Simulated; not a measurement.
Gas-phase electronic energies from the program, PBE0-D4/def2-TZVP geometries. CBS: MP2 limit from def2 TZ/QZ plus the TZ coupled-cluster correction, frozen cores. This one scheme is used for every species. DFT in def2-TZVPP. B3LYP here is the variant with VWN-RPA as its local correlation; programs differ in this. HSE06 is defined as in plane-wave codes. def2 core potentials past Kr. For Sn outer-core shells are correlated without core-valence functions, which leaves a few kJ/mol of doubt a bond. Each species was taken in one conformer, which may not be the lowest.

Consider the redistribution: `CC[Si]O` + `[F][SnH3]` → `O[SiH]` + `C[CH2][SnH2][F]`.

| level | ΔE (kcal/mol) | difference from CCSD(T)/CBS |
| --- | --- | --- |
| LDA (SPW92) | 7.0 | 4.9 |
| PBE-D4 | 4.6 | 2.5 |
| revPBE-D4 | 4.8 | 2.7 |
| r2SCAN-D4 | 4.8 | 2.7 |
| PBE | 4.4 | 2.3 |
| B3LYP | 3.6 | 1.5 |
| r2SCAN0 | 4.9 | 2.8 |
| HSE06 | 4.6 | 2.5 |
| LC-ωPBE | 4.8 | 2.7 |
| HF/def2-SVP | 3.7 | 1.6 |
| CCSD(T)/def2-SVP | 3.1 | 1.0 |
| HF/def2-TZVPP | 3.2 | 1.1 |
| MP2/def2-TZVPP | 2.2 | 0.1 |
| MP2/def2-QZVPP | 1.8 | -0.3 |
| HF/CBS(def2) | 3.2 | 1.1 |
| CCSD/CBS(def2) | 2.0 | -0.1 |
| CCSD(T)/CBS | 2.1 | 0 |

Largest T1 diagnostic among the species: 0.016.

Leaving LDA and LC-ωPBE aside and taking each functional with its dispersion term where it has one, the values, not all of them listed here, spread over 2.6 kcal/mol, from B2PLYP to B97M-V. LDA lies +2.6 kcal/mol from PBE without D4. At CCSD(T), def2-SVP lies +1.0 kcal/mol from the extrapolated value and def2-TZVPP +0.6 kcal/mol. From BLYP to BHLYP (50 % exact exchange), in def2-TZVPP and without D4, ΔE moves by +0.8 kcal/mol.

CCSD(T)/CBS has its own doubt, a few kJ/mol and more with outer-core shells, so smaller differences from it don't rank the levels.

Wall-clock times of runs on species here (4 to 11 atoms): LC-wPBE/def2-TZVPP single point (2 runs), 0.4 to 1.7 s each on 4 threads; CCSD(T)/def2-SVP single point (4 runs), 0.2 to 7 s each on 2 to 4 threads; CCSD(T)/def2-QZVPP single point, 8.5 s on 4 threads; PBE0-D4/def2-TZVP vibrational analysis (4 runs), 6 s to 2.3 min each on 2 to 4 threads. They ran on Arm Neoverse V1 or Arm Neoverse V2 (where recorded). Some hosts were shared with other jobs. The program was a development build.
